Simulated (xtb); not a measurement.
xtb input (GFN2-xTB):

```bash
xtb mol.xyz --gfn 2 --ohess tight --chrg 0 --uhf 1
```
mol.xyz:
```
17

C      2.73764465    -0.25976833     0.02736171
C      1.33528611    -0.70529548    -0.16093657
C      0.20358927     0.00851683    -0.21215112
C      0.20194475     1.52569593    -0.16754463
C     -1.10256278    -0.61050273    -0.46726897
C     -1.98456437    -0.53398029     0.82536824
H      3.35074717    -0.47071155    -0.86028131
H      2.87229598     0.78498216     0.30485207
H      1.23607328    -1.84932224    -0.20829196
H     -0.44513407     1.90049194    -0.97201706
H      1.17902340     1.99958068    -0.24584721
H     -0.24384797     1.85936113     0.78888425
H     -1.61873336    -0.19955778    -1.32982206
H     -0.99732641    -1.70913231    -0.68340139
H     -2.22602208     0.44627021     1.04617270
H     -1.52903115    -0.99753223     1.67117379
H     -2.96623708    -1.07311165     0.64087472
```

Output:

```
           -------------------------------------------------
          |                Calculation Setup                |
           -------------------------------------------------

           -------------------------------------------------
          |                 G F N 2 - x T B                 |
           -------------------------------------------------

        Reference                      10.1021/acs.jctc.8b01176
      * Hamiltonian:
        H0-scaling (s, p, d)           1.850000    2.230000    2.230000
        zeta-weighting                 0.500000
      * Dispersion:
        s8                             2.700000
        a1                             0.520000
        a2                             5.000000
        s9                             5.000000
      * Repulsion:
        kExp                           1.500000    1.000000
        rExp                           1.000000
      * Coulomb:
        alpha                          2.000000
        third order                    shell-resolved
        anisotropic                    true
        a3                             3.000000
        a5                             4.000000
        cn-shift                       1.200000
        cn-exp                         4.000000
        max-rad                        5.000000

          ...................................................
          :                      SETUP                      :
          :.................................................:
          :  # basis functions                  35          :
          :  # atomic orbitals                  35          :
          :  # shells                           23          :
          :  # electrons                        35          :
          :  max. iterations                   250          :
          :  Hamiltonian                  GFN2-xTB          :
          :  restarted?                      false          :
          :  GBSA solvation                  false          :
          :  PC potential                    false          :
          :  electronic temp.          300.0000000     K    :
          :  accuracy                    1.0000000          :
          :  -> integral cutoff          0.2500000E+02      :
          :  -> integral neglect         0.1000000E-07      :
          :  -> SCF convergence          0.1000000E-05 Eh   :
          :  -> wf. convergence          0.1000000E-03 e    :
          :  Broyden damping             0.4000000          :
          :  net charge                          0          :
          :  unpaired electrons                  1          :
          ...................................................

 iter      E             dE          RMSdq      gap      omega  full diag
   1    -18.5872766 -0.185873E+02  0.337E+00    3.87       0.0  T
   2    -18.6146384 -0.273618E-01  0.206E+00    3.37       1.0  T
   3    -18.5976042  0.170342E-01  0.148E+00    4.03       1.0  T
   4    -18.6257092 -0.281050E-01  0.467E-01    3.51       1.0  T
   5    -18.6273197 -0.161057E-02  0.752E-02    3.65       1.0  T
   6    -18.6273339 -0.141658E-04  0.501E-02    3.61       1.0  T
[...]
          |               Frequency Printout                |
           -------------------------------------------------
 projected vibrational frequencies (cm⁻¹)
Molecule has no symmetry elements
It seems to be the C1 point group
eigval :       -0.00    -0.00     0.00     0.00     0.00     0.00
eigval :       55.09    88.78   164.19   204.13   251.94   271.77
eigval :      388.74   423.32   521.28   576.76   757.16   792.67
eigval :      824.91   941.06   972.88  1001.47  1013.57  1037.79
eigval :     1062.66  1080.39  1232.67  1237.76  1299.96  1315.30
eigval :     1354.30  1395.44  1403.09  1453.58  1473.31  1483.39
eigval :     1491.93  1498.63  1502.73  1505.52  2942.27  2968.70
eigval :     2978.15  2990.80  3030.55  3036.09  3038.53  3041.72
eigval :     3044.01  3122.66  3151.31
 reduced masses (amu)
   1: 10.15   2:  9.41   3:  8.99   4:  9.69   5: 10.06   6: 10.41   7:  6.86   8:  3.59
   9:  6.90  10:  1.98  11:  7.22  12:  8.02  13:  7.09  14:  7.52  15:  7.98  16:  6.78
  17:  4.11  18:  8.35  19:  2.47  20:  2.75  21:  4.11  22:  3.52  23:  6.41  24:  5.80
  25:  7.03  26:  4.65  27:  3.44  28:  6.76  29:  4.94  30:  6.47  31:  4.88  32:  3.36
  33:  2.93  34:  7.80  35:  1.64  36:  2.59  37:  2.34  38:  1.56  39:  8.01  40:  1.79
  41:  1.78  42:  1.92  43:  1.67  44:  1.52  45:  1.82  46:  1.85  47:  1.88  48:  1.42
  49:  1.66  50:  1.47  51:  2.12
 IR intensities (km·mol⁻¹)
   1:  0.08   2:  0.18   3:  0.03   4:  0.12   5:  0.10   6:  0.02   7:  0.25   8:  0.89
   9:  0.16  10:  0.00  11:  0.34  12:  0.20  13:  0.48  14:  1.12  15:  0.13  16:  0.61
  17: 21.10  18:  3.80  19:  3.65  20: 11.06  21:  1.81  22:  2.02  23:  6.70  24:  1.41
  25:  6.75  26:  1.61  27:  1.09  28: 11.97  29:  1.63  30:  4.27  31:  7.77  32:  8.37
  33:  0.72  34:  7.04  35:  2.70  36:  1.22  37:  0.59  38:  2.39  39:  0.27  40:  1.91
  41: 38.27  42: 23.22  43: 32.50  44: 14.52  45: 46.66  46: 11.60  47: 80.34  48: 22.42
  49: 30.44  50: 15.52  51: 47.20
 Raman intensities (Ä⁴*amu⁻¹)
   1:  0.00   2:  0.00   3:  0.00   4:  0.00   5:  0.00   6:  0.00   7:  0.00   8:  0.00
   9:  0.00  10:  0.00  11:  0.00  12:  0.00  13:  0.00  14:  0.00  15:  0.00  16:  0.00
  17:  0.00  18:  0.00  19:  0.00  20:  0.00  21:  0.00  22:  0.00  23:  0.00  24:  0.00
  25:  0.00  26:  0.00  27:  0.00  28:  0.00  29:  0.00  30:  0.00  31:  0.00  32:  0.00
  33:  0.00  34:  0.00  35:  0.00  36:  0.00  37:  0.00  38:  0.00  39:  0.00  40:  0.00
  41:  0.00  42:  0.00  43:  0.00  44:  0.00  45:  0.00  46:  0.00  47:  0.00  48:  0.00
  49:  0.00  50:  0.00  51:  0.00
 output can be read by thermo (or use thermo option).
 writing <g98.out> molden fake output.
 recommended (thermochemical) frequency scaling factor: 1.0
           -------------------------------------------------
          |             Thermodynamic Functions             |
           -------------------------------------------------

c1  symmetry found (for desy threshold:  0.10E+00) used in thermo

          ...................................................
          :                      SETUP                      :
          :.................................................:
          :  # frequencies                          45      :
          :  # imaginary freq.                       0      :
          :  linear?                             false      :
          :  only rotor calc.                    false      :
          :  symmetry                               c1      :
          :  rotational number                       1      :
          :  scaling factor                  1.0000000      :
          :  rotor cutoff                   50.0000000 cm⁻¹ :
          :  imag. cutoff                  -20.0000000 cm⁻¹ :
          :.................................................:

    mode    ω/cm⁻¹     T·S(HO)/kcal·mol⁻¹    T·S(FR)/kcal·mol⁻¹   T·S(vib)
   ------------------------------------------------------------------------
       1     55.09    -1.37915 ( 59.58%)    -1.02735 ( 40.42%)    -1.23695
       2     88.78    -1.09918 ( 90.86%)    -0.88616 (  9.14%)    -1.07971
       3    164.19    -0.74566 ( 99.15%)    -0.70416 (  0.85%)    -0.74531
       4    204.13    -0.62479 ( 99.64%)    -0.63969 (  0.36%)    -0.62485
       5    251.94    -0.51191 ( 99.85%)    -0.57737 (  0.15%)    -0.51201
Note: The following floating-point exceptions are signalling: IEEE_UNDERFLOW_FLAG IEEE_DENORMAL
normal termination of xtb
       6    271.77    -0.47255 ( 99.89%)    -0.55494 (  0.11%)    -0.47264
   ------------------------------------------------------------------------

   temp. (K)  partition function   enthalpy   heat capacity  entropy
                                   cal/mol     cal/K/mol   cal/K/mol   J/K/mol
 298.15  VIB   126.                 3316.704     21.919     20.194
         ROT  0.173E+06              888.752      2.981     26.950
         INT  0.218E+08             4205.456     24.900     47.144
         TR   0.734E+27             1481.254      4.968     39.150
         TOT                        5686.7103    29.8681    86.2941   361.0546

       T/K    H(0)-H(T)+PV         H(T)/Eh          T*S/Eh         G(T)/Eh
   ------------------------------------------------------------------------
    298.15    0.906235E-02    0.158107E+00    0.410011E-01    0.117106E+00
   ------------------------------------------------------------------------

         :::::::::::::::::::::::::::::::::::::::::::::::::::::
         ::                  THERMODYNAMIC                  ::
         :::::::::::::::::::::::::::::::::::::::::::::::::::::
         :: total free energy         -18.259680660120 Eh   ::
         ::.................................................::
         :: total energy              -18.376786380977 Eh   ::
         :: zero point energy           0.149044488657 Eh   ::
         :: G(RRHO) w/o ZPVE           -0.031938767800 Eh   ::
         :: G(RRHO) contrib.            0.117105720857 Eh   ::
         :::::::::::::::::::::::::::::::::::::::::::::::::::::

optimized geometry written to: xtbopt.xyz

           -------------------------------------------------
          | TOTAL ENERGY              -18.376786380977 Eh   |
          | TOTAL ENTHALPY            -18.218679542639 Eh   |
          | TOTAL FREE ENERGY         -18.259680660120 Eh   |
          | GRADIENT NORM               0.000268107404 Eh/α |
          | HOMO-LUMO GAP               4.002582414602 eV   |
           -------------------------------------------------

------------------------------------------------------------------------
------------------------------------------------------------------------
 total:
 SCF:
 ANC optimizer:
 analytical hessian:
```
